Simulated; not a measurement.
Ionisation ladder of francium, from Fr32+ to Fr39+. Each ion is in the ground configuration listed by NIST, and IE = E(next ion) - E(this ion). Method: Dirac Kohn-Sham, LDA (Slater exchange, Perdew-Wang correlation), spin-unpolarised, spherical densities, finite nucleus; open shells fill j = l - 1/2 first; Fermi nuclear charge, rms radius 5.6951 fm; computed with a radial shooting solver on a logarithmic mesh with Libxc functionals.

[
 {"species": "Fr32+", "configuration": "[Kr] 4d10 4f9", "IE, Delta-SCF (eV)": "1253.0", "<r> HOMO (bohr)": "0.357", "IE, NIST (eV)": "1250", "kind": "theory", "error (eV)": "+3.0"},
 {"species": "Fr33+", "configuration": "[Kr] 4d10 4f8", "IE, Delta-SCF (eV)": "1314.8", "<r> HOMO (bohr)": "0.353", "IE, NIST (eV)": "1320", "kind": "theory", "error (eV)": "-5.2"},
 {"species": "Fr34+", "configuration": "[Kr] 4d10 4f7", "IE, Delta-SCF (eV)": "1377.7", "<r> HOMO (bohr)": "0.349", "IE, NIST (eV)": "1380", "kind": "theory", "error (eV)": "-2.3"},
 {"species": "Fr35+", "configuration": "[Kr] 4d10 4f6", "IE, Delta-SCF (eV)": "1452.3", "<r> HOMO (bohr)": "0.341", "IE, NIST (eV)": "1460", "kind": "theory", "error (eV)": "-7.7"},
 {"species": "Fr36+", "configuration": "[Kr] 4d10 4f5", "IE, Delta-SCF (eV)": "1517.9", "<r> HOMO (bohr)": "0.338", "IE, NIST (eV)": "1530", "kind": "theory", "error (eV)": "-12.1"},
 {"species": "Fr37+", "configuration": "[Kr] 4d10 4f4", "IE, Delta-SCF (eV)": "1584.5", "<r> HOMO (bohr)": "0.334", "IE, NIST (eV)": "1600", "kind": "theory", "error (eV)": "-15.5"},
 {"species": "Fr38+", "configuration": "[Kr] 4d10 4f3", "IE, Delta-SCF (eV)": "1652.2", "<r> HOMO (bohr)": "0.331", "IE, NIST (eV)": "1670", "kind": "theory", "error (eV)": "-17.8"},
 {"species": "Fr39+", "configuration": "[Kr] 4d10 4f2", "IE, Delta-SCF (eV)": "1721.0", "<r> HOMO (bohr)": "0.327", "IE, NIST (eV)": "1740", "kind": "theory", "error (eV)": "-19.0"}
]

Reference values: NIST Atomic Spectra Database (exp. = measured, semi-emp. = semi-empirical, theory = theoretical value adopted there). The ionisation energy per charge of the ion left behind rises most, in proportion, at Fr35+ ([Kr] 4d10 4f6), from 39.364 to 40.342 eV. Spin polarisation and multiplet splitting are left out, so open shells lie too high by an amount that depends on their filling.

Beside tabulated values, note that spin-unpolarised runs miss the spin-polarisation part of the exchange energy of open shells.

Cost: 9 timed runs behind this took 0.1 to 3.7 s of wall time each (median 0.11 s), on one thread (processor not recorded).
